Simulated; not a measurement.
Input:

Input:
```yaml
crystal:
  periodic: [false, false, false]
  atoms:
    - {symbol: Hg, position_ang: [0.00000000, 0.00000000, 0.00000000]}
    - {symbol: I, position_ang: [0.00000000, 0.00000000, 3.03933217]}
    - {symbol: I, position_ang: [-0.00000000, -0.00000000, -3.03933217]}
basis:
  gaussian:
    orbitals: def2-TZVPD
hamiltonian:
  xc: {name: wB97X}
```

### Question
What final total energy does it print?

### Answer
-749.07079 Eh (wB97X/def2-TZVPD). The basis has 164 functions.
